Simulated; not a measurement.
Reactions of `CO[Si](C)(O)F`.

Isolated molecules relaxed with PBE0-D4/def2-TZVP; ΔE leaves out vibrations. CCSD(T)/CBS adds triple-zeta CCSD(T) − MP2 to the extrapolated MP2 energy (def2 sets, frozen cores). This one scheme is used for every species, atoms too. Open shells (•) are unrestricted, without spin–orbit coupling. Spin–orbit coupling would lower the free atoms: a little for C, F, O, Si. Each species was taken in one conformer, which may not be the lowest.

Order these by ΔE at CCSD(T)/CBS, lowest first. (Estimate.)
A. `CO[Si](C)(O)F` → `C[SiH](O)F` + `C=O`
B. `CO[Si](C)(O)F` → `[CH2]` (triplet) + `CO[SiH](O)F`
C. `CO[Si](C)(O)F` + HCl → `CO[Si](C)(O)Cl` + H–F
D. `CO[Si](C)(O)F` → F• + `CO[Si](C)O`•
E. `CO[Si](C)(O)F` → 2 C• + F• + 7 H• + 2 O• + Si•
F. `CO[Si](C)(O)F` + `BN` → `BN[Si](C)(O)F` + CH₃OH
G. `CO[Si](C)(O)F` → `C[O]`• + `C[Si](O)F`•
H. `CO[Si](C)(O)F` → `CO[Si]F` + CH₃OH

C (+45.5 kJ/mol), F (+57.5 kJ/mol), A (+229.9 kJ/mol), H (+367.1 kJ/mol), B (+489.1 kJ/mol), G (+545.9 kJ/mol), D (+705.6 kJ/mol), E (+5292.6 kJ/mol).

Largest T1 diagnostic: 0.019, for `C[O]`•.

Wall-clock times of runs on species here: PBE0-D4/def2-TZVP vibrational analysis (11 runs), 1.2 s to 1.8 min each. They ran on 2 to 4 threads of AMD EPYC 7R13 or Arm Neoverse V2 (where recorded). Some shared hosts; development build.
